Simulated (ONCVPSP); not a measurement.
zinc (Zn): ONCV pseudisation with PBE, scalar-relativistic reference atom.

Input for ONCVPSP 4.0.1:

```
# ATOM AND REFERENCE CONFIGURATION
# atsym  z   nc   nv     iexc    psfile
  Zn 30.00    5    3        4      upf
#
#   n    l    f
    1    0    2.00
    2    0    2.00
    2    1    6.00
    3    0    2.00
    3    1    6.00
    3    2   10.00
    4    0    1.50
    4    1    0.50
#
# PSEUDOPOTENTIAL AND OPTIMIZATION
# lmax
    2
#
#   l,   rc,      ep,       ncon, nbas, qcut
    0    1.75    0.00    4    7    4.80
    1    2.40    0.00    4    9    3.00
    2    0.85    0.00    4    9   18.30
#
# LOCAL POTENTIAL
# lloc, lpopt,  rc(5),   dvloc0
    2    5    0.85    0.00
#
# VANDERBILT-KLEINMAN-BYLANDER PROJECTORs
# l, nproj, debl
    0    2    1.40
    1    2    2.80
    2    0    1.30
#
# MODEL CORE CHARGE
# icmod, fcfact, rcfact
    3    5.75    1.30
#
# LOG DERIVATIVE ANALYSIS
# epsh1, epsh2, depsh
   -2.00    5.00    0.02
#
# OUTPUT GRID
# rlmax, drl
    6.00    0.01
#
# TEST CONFIGURATIONS
# ncnf
    4
# nvcnf
#   n    l    f
    3
    3    2   10.00
    4    0    2.00
    4    1    0.00
#
    3
    3    2   10.00
    4    0    1.00
    4    1    0.00
#
    3
    3    2   10.00
    4    0    0.00
    4    1    0.00
#
    3
    3    2    9.00
    4    0    2.00
    4    1    0.00
#
```

Command:

```bash
oncvpsp.x < Zn.dat > Zn.out
```

Resulting log (shortened: citation, most of the input echo, consistency checks and plot data are left out):

```
ONCVPSP  (Optimized Norm-Conservinng Vanderbilt PSeudopotential)
scalar-relativistic version 4.0.1

#   n    l    f        energy (Ha)
    1    0    2.00    -3.5010843E+02
    2    0    2.00    -4.2609703E+01
    2    1    6.00    -3.6939289E+01
    3    0    2.00    -4.7930575E+00
    3    1    6.00    -3.1089741E+00
    3    2   10.00    -4.1579633E-01
    4    0    1.50    -2.4814112E-01
    4    1    0.50    -6.0968595E-02

Reference configufation results
  iterations    38
  all-electron total energy (Ha)   -1.79592736D+03

Begin loop to  construct optimized pseudo wave functions
and semi-local pseudopoentials for all angular momenta

   Wellstate for l =  0  n =  5
     eigenvalue =   1.1519
     asymptotic potential =   1.6519
     half-point radius =  3.2911

Calculating optimized projector #   1

 for l=   0

    Fraction of norm inside rc  0.205667
    Optimizing pswf for qcut=   4.80 a_B^-1,  ecut=  11.54 Ha
    Residual kinetic energy error=  1.85D-05 Ha

    Energy error per electron        Cutoff
         Ha          eV             Ha
         0.01000     0.27211        4.34
         0.00100     0.02721        6.71
         0.00010     0.00272        8.77
         0.00001     0.00027       30.49

Calculating optimized projector #   2

 for l=   0

    Fraction of norm inside rc  0.200538
    Optimizing pswf for qcut=   4.80 a_B^-1,  ecut=  11.54 Ha
    Residual kinetic energy error=  1.03D-03 Ha

    Energy error per electron        Cutoff
         Ha          eV             Ha
         0.01000     0.27211        7.72
         0.00100     0.02721       11.56
         0.00010     0.00272       24.94
         0.00001     0.00027       53.93

   Wellstate for l =  1  n =  6
     eigenvalue =   2.7390
     asymptotic potential =   3.2390
     half-point radius =  3.8054

Calculating optimized projector #   1

 for l=   1

    Fraction of norm inside rc  0.176938
    Optimizing pswf for qcut=   2.99 a_B^-1,  ecut=   4.48 Ha
    Residual kinetic energy error=  1.43D-04 Ha

    Energy error per electron        Cutoff
         Ha          eV             Ha
         0.01000     0.27211        0.96
         0.00100     0.02721        1.70
         0.00010     0.00272        5.37
         0.00001     0.00027       40.03

Calculating optimized projector #   2

 for l=   1

    Fraction of norm inside rc  0.199922
    Optimizing pswf for qcut=   2.99 a_B^-1,  ecut=   4.48 Ha
    Residual kinetic energy error=  3.76D-02 Ha

    Energy error per electron        Cutoff
         Ha          eV             Ha
         0.01000     0.27211        7.30
         0.00100     0.02721       27.89
         0.00010     0.00272       57.07
         0.00001     0.00027       64.28

Calculating optimized projector #   1

 for l=   2

    Fraction of norm inside rc  0.568375
    Optimizing pswf for qcut=  18.32 a_B^-1,  ecut= 167.85 Ha
    Residual kinetic energy error=  3.23D-06 Ha

    Energy error per electron        Cutoff
         Ha          eV             Ha
         0.01000     0.27211      108.73
         0.00100     0.02721      129.85
         0.00010     0.00272      146.19
         0.00001     0.00027      159.66

Construct Vanderbilt / Kleinmman-Bylander projectors

B matrix Hermiticity error, ll=   0
   1   2    7.1473E-05

  Orthonormal projector coefficients  3.1697E+01  5.0673E+00

B matrix Hermiticity error, ll=   1
   1   2   -6.9842E-05

  Orthonormal projector coefficients  9.5847E+00  7.0669E-01

Model core correction analysis
  based on d2Exc/dn_idn_j

d2excae - all-electron derivatives

   -2.762596D-02   -6.449071D-03   -2.310914D-03
   -6.447817D-03   -3.389095D-02   -2.445872D-02
   -2.309835D-03   -2.445591D-02   -3.119327D-02

d2excps - pseudofunction derivatives with no core correction

   -4.492883D-02   -6.832807D-03   -2.393984D-03
   -6.831112D-03   -3.511056D-02   -2.482391D-02
   -2.392865D-03   -2.482197D-02   -3.133113D-02

rms 2nd derivative error    5.787643E-03

rmatch, rhocmatch    0.8449   11.6946

Teter function model core charge with specified parameters

d2excps - pseudofunction derivatives with core correction

   -3.191608D-02   -6.515924D-03   -2.300190D-03
   -6.514330D-03   -3.470839D-02   -2.471626D-02
   -2.299059D-03   -2.471426D-02   -3.130102D-02

rms 2nd derivative error    1.461626E-03

Pseudoatom total energy  -63.351638

Diagnostic tests using Vanderbilt-Kleinman-Bylander pseudopotentials
  1 or more projectors used as specified by nproj input data

   l    rcore       rmatch      e in        delta e   norm test  slope test

   0   1.7528529   1.8060734  -0.2481411  -0.0000004   1.0000265   1.0000186
run_diag: lschvkbbe ERROR   2   1   0  60  1.15185887E+00  9.86672985E-01
   0   1.7528529   1.8060734   1.1518589  -0.1651859   0.0784811   0.1000017

   1   2.4067914   2.4798668  -0.0609686   0.0000002   1.0000081   1.0000044
   1   2.4067914   2.4798668   2.7390314   0.0000372   1.0001294   1.0001294

   2   0.8550427   0.8810036  -0.4157963   0.0000027   1.0000038   1.0000070

 Testing for bound ghosts
   n   l    E NL Schr. Eq   E Basis Diag.   E Cutoff

       0                       -3.751866     60.51  WARNING - GHOST(-)
   1   0       -0.248142       -0.229257     60.51

       1                       -5.404623     67.84  WARNING - GHOST(-)
   2   1       -0.060968       -0.042706     67.84

 Testing for highly-localized positive-energy ghosts
       l    <radius>/rc     E Basis Diag.   E Cutoff

       0        0.927837        7.622053     60.51  WARNING - GHOST(+)

       0        0.931153        8.124350     60.51  WARNING - GHOST(+)

Test configuration 0

   n   l     f        eae           eps        diff
   1   0  2.0000 -350.10842898
   2   0  2.0000  -42.60970290
   2   1  6.0000  -36.93928932
   3   0  2.0000   -4.79305754
   3   1  6.0000   -3.10897408
   3   2 10.0000   -0.41579633   -0.41579362    2.71D-06
   4   0  1.5000   -0.24814112   -0.24814154   -4.15D-07
   4   1  0.5000   -0.06096859   -0.06096840    1.95D-07

    Total energies and differences
      AE_ref= -1.79592736D+03  AE_tst= -1.79592736D+03  dif=  0.00D+00
      PS_ref= -6.33516381D+01  PS_tst= -6.33516381D+01  dif= -7.82D-14
      PSP excitation error=  7.82D-14

Test configuration 1

   n   l     f        eae           eps        diff
   1   0  2.0000 -350.06445616
   2   0  2.0000  -42.56792348
   2   1  6.0000  -36.89736575
   3   0  2.0000   -4.74920109
   3   1  6.0000   -3.06498485
   3   2 10.0000   -0.37265387   -0.37337479   -7.21D-04
   4   0  2.0000   -0.21971926   -0.21965611    6.31D-05

    Total energies and differences
      AE_ref= -1.79592736D+03  AE_tst= -1.79601874D+03  dif= -9.14D-02
      PS_ref= -6.33516381D+01  PS_tst= -6.34430252D+01  dif= -9.14D-02
      PSP excitation error=  5.60D-06

Test configuration 2

   n   l     f        eae           eps        diff
   1   0  2.0000 -350.42135238
   2   0  2.0000  -42.91734076
   2   1  6.0000  -37.24740084
   3   0  2.0000   -5.10449800
   3   1  6.0000   -3.42081080
   3   2 10.0000   -0.72618666   -0.72445796    1.73D-03
   4   0  1.0000   -0.51441851   -0.51449716   -7.86D-05

    Total energies and differences
      AE_ref= -1.79592736D+03  AE_tst= -1.79565534D+03  dif=  2.72D-01
      PS_ref= -6.33516381D+01  PS_tst= -6.30795604D+01  dif=  2.72D-01
      PSP excitation error= -5.81D-05

Test configuration 3

psatom: WARNING lschvkbb convergence error n,l,iter=   2   1   5
ea(ii),et,emin,emax -7.221449E-02 -7.943594E-02 -7.943594E-02 -7.943594E-02
run_config: WARNING for fully non-local PS atom, stg. 1
 WARNING no output for configuration 4

Test configuration 4

psatom: WARNING lschvkbb convergence error n,l,iter=   1   0  27
ea(ii),et,emin,emax -3.907234E-01 -4.016121E-01 -4.016121E-01 -4.016121E-01
run_config: WARNING for fully non-local PS atom, stg. 1
 WARNING no output for configuration 5
```

Note: ghosts flagged at negative energy: s at -102.1 eV, p at -147.1 eV; GHOST(+) flagged for s at 207.4 eV, s at 221.1 eV. A true bound ghost makes a file unfit for plane-wave use.

The run took about 2.3 s on one core of a shared server CPU.
